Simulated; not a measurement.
## Which is lower?

The two ends of one reaction step of C2H9BO, closed shell (PBE0-D4/def2-TZVP).

A:

```tsv
atom	x (Å)	y (Å)	z (Å)
B1	-0.3746	0.2545	-0.2615
H2	-1.0910	0.8148	-1.0632
C3	0.9591	1.0466	0.1236
C4	-1.1178	-0.5323	0.9051
H5	0.6946	-0.6465	-2.0130
O6	0.1928	-1.0519	-1.2962
H7	0.6895	1.9169	0.7324
H8	1.6598	0.4582	0.7314
H9	1.5125	1.4451	-0.7356
H10	-1.5681	0.1926	1.5923
H11	-0.4441	-1.1475	1.5172
H12	-1.9305	-1.1727	0.5498
H13	0.8181	-1.5778	-0.7822
```

B:

B1  (0.322, 0.095, 0.125)
H2  (-2.508, -0.844, -2.974)
C3  (1.682, 0.437, 0.842)
C4  (-1.003, -0.157, 0.925)
H5  (-1.891, -0.651, -2.598)
O6  (0.248, 0.003, -1.235)
H7  (1.543, 1.184, 1.630)
H8  (2.058, -0.460, 1.348)
H9  (2.473, 0.790, 0.174)
H10  (-1.378, 0.799, 1.311)
H11  (-0.837, -0.786, 1.804)
H12  (-1.793, -0.599, 0.316)
H13  (1.084, 0.189, -1.669)
(Å)

Basis: def2-TZVPP; cores frozen in the correlated methods. B3LYP uses VWN-RPA correlation.

(1) Which structure is lower at CCSD(T), and by how much? (An estimate is asked for; the value comes from the calculation.)

T1 diagnostic: at most 0.012.

## Answers

(1) Computed: B, by 94.7 kJ/mol (electronic energy, against the other). By their contacts, A is C₂H₉BO ([CH3][BH]([CH3])[OH2]) and B is a complex of C₂H₇BO ([CH3][B]([CH3])[OH]) + H₂.

All methods give the same order:

| method | E(B) − E(A) (kJ/mol) |
| --- | --- |
| SPW92 | -72.7 |
| PBE-D4 | -94.5 |
| BLYP-D4 | -109.5 |
| r2SCAN-D4 | -97.6 |
| B97M-V | -102.4 |
| PBE0-D4 | -91.4 |
| B3LYP-D4 | -105.4 |
| r2SCAN0-D4 | -94.5 |
| BHLYP-D4 | -103.0 |
| CAM-B3LYP-D4 | -101.4 |
| wB97X-V | -96.1 |
| wB97M-V | -95.7 |
| B2PLYP | -104.0 |
| PBE-QIDH | -91.1 |
| RPA on PBE | -95.1 |
| HF | -118.7 |
| MP2 | -95.3 |
| CCSD | -96.1 |
| CCSD(T) | -94.7 |

Labels in which every atom is bracketed show which atoms are joined, not bond orders.

For scale, one of the runs: CCSD(T)/def2-TZVPP, 250 basis functions, launched by `dft run in.yaml --threads 4 --pin off --events-out ev --progress --plain --max-ram 9574MiB`. Hardware: 4 CPU threads of an Arm Neoverse V1, shared host. Wall time 110 s; peak host memory 5.6 GiB.
